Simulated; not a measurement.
Results of a calculation; reference values are marked as such.
Q: Species: Pu IV. Configuration: [Rn] 5f4.5 7p0.5 (fractional occupations, a model configuration). Level of theory: Dirac Kohn-Sham, PBE, spin-unpolarised, spherical densities, finite nucleus; open shells fill j = l - 1/2 first; Fermi nuclear charge, rms radius 5.8948 fm (a radial shooting solver on a logarithmic mesh with Libxc functionals).

Spin-orbit splittings of the eigenvalues, e(l+1/2) - e(l-1/2), with zeta = 2 splitting/(2l+1) and mean radii in bohr:

| shell | occ. | splitting (eV) | zeta (eV) | <r> j=l-1/2 | <r> j=l+1/2 |
|---|---|---|---|---|---|
| 2p | 6 | 4261 | 2840 | 0.04413 | 0.05463 |
| 3p | 6 | 987.2 | 658.1 | 0.1336 | 0.1525 |
| 3d | 10 | 197.9 | 79.18 | 0.1313 | 0.1369 |
| 4p | 6 | ? | ? | 0.3070 | 0.3439 |
| 4d | 10 | 47.55 | 19.02 | 0.3398 | 0.3507 |
| 4f | 14 | 12.62 | 3.607 | 0.3379 | 0.3433 |
| 5p | 6 | 63.24 | 42.16 | 0.6638 | 0.7427 |
| 5d | 10 | 9.453 | 3.781 | 0.8256 | 0.8532 |
| 5f | 4.5 | 1.175 | 0.3356 | 1.255 | 1.285 |
| 6p | 6 | 10.91 | 7.277 | 1.542 | 1.755 |
| 7p | 0.5 | 1.984 | 1.323 | 3.611 | 3.993 |

Estimate the 4p splitting.

A: 260.2 eV (zeta = 173.5 eV).

The calculation behind this took 0.23 s of wall time on one thread (processor not recorded).
